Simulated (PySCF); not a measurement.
**How does the mean 1H shielding change from B97-2/pcSseg-1 to WP04/pcSseg-1?**

Settings: PySCF, density fitting, no solvent, no relativity; the PBE0-D3(BJ)/def2-SVP geometry of a molecule is the same in every run. Shieldings use GIAOs. B97-2: 21 % exact exchange; WP04: 12 % exact exchange.

Mean 1H shielding (ppm):

```tsv
molecule	B97-2/pcSseg-1	WP04/pcSseg-1
C=CC[SiH2]C	28.59	28.99
C[Si@@H]1C[C@H]1C#N	30.37	30.60
CC#C/C=N\[SiH3]	27.22	27.73
C#CC/C=N/[SiH3]	26.94	27.49
C=C[SiH2]CC	28.20	28.63
CC1C[SiH2]C1	29.48	?
N[SiH2]OB(O)O	28.45	28.82
C#CC[SiH2]N=C	26.83	27.33
[SiH3]/N=C1/C=CC1	26.42	26.97
```

Question: Predict the missing value of `CC1C[SiH2]C1` from the other molecules.

Answer: The functional change moves the other 8 molecules by +0.44 ppm on average (standard deviation 0.11), which puts `CC1C[SiH2]C1` at 29.48 + 0.44 = 29.92 ppm. A straight line through the pairs, y = 0.917x + 2.75, gives 29.79 ppm. The run gave 29.84 ppm: the mean change misses by 0.08, the line by 0.05 ppm.

Question: Which of the two rules would one have trusted beforehand?

Answer: Leaving out each listed molecule in turn and predicting it from the rest, the mean change misses by 0.097 ppm on average and the line by 0.024; so the fitted line, and for `CC1C[SiH2]C1` it was the closer one.

Question: How even is the effect, and which conclusions about the order would change?

Answer: Among the 8 molecules with both values given it runs from +0.23 ppm for `C[Si@@H]1C[C@H]1C#N` to +0.55 ppm for `C#CC/C=N/[SiH3]`; `CC1C[SiH2]C1` moves by +0.36 ppm, inside this range. The change is of one sign for all of them. No pair among the 8 changes order.

Neither level serves as a reference here, and other classes of molecule may behave otherwise.

Wall times with 12 to 15 atoms in the input: B97-2/pcSseg-1 NMR shielding (9 runs), 8.8 to 17 s each; WP04/pcSseg-1 NMR shielding (9 runs), 9.2 to 16 s each. They ran on one thread of various Arm Neoverse and Intel Xeon processors. Each time covers all that its run computed. The hosts were shared, so the times are rough.
